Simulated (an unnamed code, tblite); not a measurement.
Spin states of [Pd(edt)2]2- (C₄H₄PdS₄²⁻), each relaxed with PBE-D4/def2-SVPD in the unnamed code. Electronic energies in the gas phase.

In the def2 sets Pd takes a core potential; there is no spin–orbit coupling. The xTB rows come from tblite. B3LYP takes the VWN-RPA correlation. HSE06 is defined as in plane-wave codes, on full-range PBE exchange. A multiply charged anion in the gas phase is held together partly by the finite basis.

Singlet geometry (D2h within 0.1 Å):

```tsv
atom	x (Å)	y (Å)	z (Å)
Pd1	0.0000	-0.0001	-0.0003
S2	-1.3665	1.9005	-0.3391
C3	-0.2069	3.0773	-0.9623
C4	1.1142	2.8074	-1.1469
S5	1.8511	1.2434	-0.7884
H6	-0.6114	4.0779	-1.2054
H7	1.7931	3.5868	-1.5413
S8	1.3664	-1.9006	0.3387
C9	0.2070	-3.0772	0.9626
C10	-1.1142	-2.8074	1.1470
S11	-1.8512	-1.2435	0.7880
H12	0.6114	-4.0777	1.2059
H13	-1.7931	-3.5868	1.5414
```

Triplet geometry (D2h within 0.1 Å):

```xyz
13

Pd    0.000    0.000    0.000
S    -2.081    1.282   -0.244
C    -2.519    1.581    1.415
C    -1.798    1.153    2.508
S    -0.318    0.236    2.424
H    -3.448    2.157    1.593
H    -2.176    1.403    3.517
S     2.080   -1.282    0.244
C     2.520   -1.580   -1.415
C     1.798   -1.152   -2.508
S     0.318   -0.237   -2.424
H     3.448   -2.158   -1.593
H     2.176   -1.403   -3.517
```

Run but left out: HF/STO-3G (singlet: restricted singlet, unstable in another Hartree–Fock run and untested here); HF/def2-SVPD, MP2/def2-SVPD (singlet: restricted singlet, unstable towards broken spin symmetry).

Only these spin states were relaxed. Higher spins weren't run and may lie lower.

```csv
level,triplet − singlet (kcal/mol),lowest of these,remarks
GFN1-xTB,37.2,singlet,–
GFN2-xTB,24.9,singlet,–
PBE-D4/def2-TZVPD,22.6,singlet,"HOMO above zero (singlet), HOMO above zero (triplet)"
r2SCAN-D4/def2-TZVPD,23.8,singlet,"HOMO above zero (singlet), HOMO above zero (triplet)"
B97M-V/def2-TZVPD,23.1,singlet,"HOMO above zero (singlet), HOMO above zero (triplet)"
B3LYP-D4/def2-TZVPD,24.6,singlet,"HOMO above zero (singlet), HOMO above zero (triplet)"
PBE0-D4/def2-TZVPD,26.9,singlet,"HOMO above zero (singlet), HOMO above zero (triplet)"
r2SCAN0-D4/def2-TZVPD,26.3,singlet,"HOMO above zero (singlet), HOMO above zero (triplet)"
HSE06-D4/def2-TZVPD,26.5,singlet,"HOMO above zero (singlet), HOMO above zero (triplet)"
CAM-B3LYP-D4/def2-TZVPD,29.5,singlet,"HOMO above zero (singlet), HOMO above zero (triplet)"
```

```json
{"state": "singlet", "donor atoms": "4", "mean metal–ligand distance (Å)": "2.365", "range (Å)": "2.37–2.37", "Mulliken spin on the metal (PBE0)": "0"}
{"state": "triplet", "donor atoms": "4", "mean metal–ligand distance (Å)": "2.456", "range (Å)": "2.46–2.46", "Mulliken spin on the metal (PBE0)": "0.69"}
```

⟨S²⟩ at PBE0-D4/def2-TZVPD: singlet 0.00 (pure 0.00), triplet 2.02 (pure 2.00).

Change of the triplet − singlet gap on mixing in exact exchange, in kcal/mol: PBE to PBE0 (25 % exact exchange) 4.2; r2SCAN to r2SCAN0 (25 % exact exchange) 2.4.

The xTB methods have no spin-polarisation term.

Time and hardware: timed runs behind this (inputs of 13 atoms), on AMD EPYC 9R45. Among them: r2SCAN-D4/def2-TZVPD single point in the unnamed code (2 runs), 11 to 20 s each on 4 threads; PBE-D4/def2-SVPD relaxation in the unnamed code (2 runs), 11 to 20 s each on 4 threads; PBE0-D4/def2-TZVPD single point in the unnamed code (2 runs), 10 to 34 s each on 4 threads; CAM-B3LYP-D4/def2-TZVPD single point in the unnamed code (2 runs), 13 to 31 s each on 4 threads; r2SCAN0-D4/def2-TZVPD single point in the unnamed code (2 runs), 19 to 42 s each on 4 threads. Each time covers all that its run computed. The hosts were shared with other jobs. The unnamed code was a development build.
